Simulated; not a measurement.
Input:
A basis named .json is the Basis Set Exchange file of that set.

Input:
```yaml
crystal:
  periodic: [false, false, false]
  atoms:
    - {symbol: Br, position_ang: [-0.00000000, -0.00000000, -0.04054719]}
    - {symbol: H, position_ang: [0.00000000, 0.00000000, 1.41915152]}
basis:
  gaussian:
    orbitals: def2-QZVPPD.json
    fitting: {mean_field: def2-universal-jkfit, correlation: def2-QZVPPD-RIFIT.json}
total_charge: 1
magnetization: {spin_polarized: true, initial_magnetization: 1}
correlation: {method: mp2, electrons: outside_noble_gas}
```

**Question.** Predict the final energy.

**Answer.** -2572.81191 Eh (RI-MP2/def2-QZVPPD). The basis has 131 functions.
